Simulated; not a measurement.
Consider the formal exchange of groups at the Si–Cl bond: `CO[SiH2]Cl` + `[CH3][AlH2]` → `CO[SiH2][AlH][CH3]` + HCl.

Computed with an electronic-structure code on PBE0-D4/def2-TZVP structures; ΔE is electronic, products minus reactants. CCSD(T)/CBS adds triple-zeta CCSD(T) − MP2 to the extrapolated MP2 energy (def2 sets, frozen cores). This one scheme is used for every species. DFT in def2-TZVPP. B3LYP here is the variant with VWN-RPA as its local correlation; programs differ in this. One conformer a species, not always the lowest.

```tsv
level	ΔE (kJ/mol)
PBE0-D4	108.7
B3LYP-D4	118.4
PBE	104.0
r2SCAN	119.5
B3LYP	121.3
MP2/def2-TZVPP	128.0
SCS-MP2/def2-TZVPP	128.0
MP2/def2-QZVPP	130.5
```

(1) What does CCSD(T)/CBS give? (An estimate is asked.)

Largest T1 diagnostic among the species: 0.011.

Answers

(1) The calculation gave: +119.5 kJ/mol. The listed levels differ from it by -10.8, -1.1, -15.5, 0.0, 1.8, 8.5, 8.5, 11.0 kJ/mol.

In def2-TZVPP, CCSD(T) changes the Hartree–Fock value by −24.7 kJ/mol (the triples alone add −2.3 kJ/mol) and MP2 changes it by −12.5 kJ/mol. From PBE to PBE0 (25 % exact exchange), in def2-TZVPP and without D4, ΔE moves by +7.0 kJ/mol.

CCSD(T)/CBS has its own doubt, a few kJ/mol and more with outer-core shells, so smaller differences from it don't rank the levels.

Wall times of runs on species here (2 to 14 atoms): PBE0-D4/def2-TZVPP single point (4 runs), 0.2 to 5.5 s each on 2 to 4 threads; CCSD(T)/def2-QZVPP single point (2 runs), 0.95 s to 6.2 min each on 2 threads. The processor was Arm Neoverse V1 (where recorded). Some hosts were shared, so the times are rough. The program was a development build.
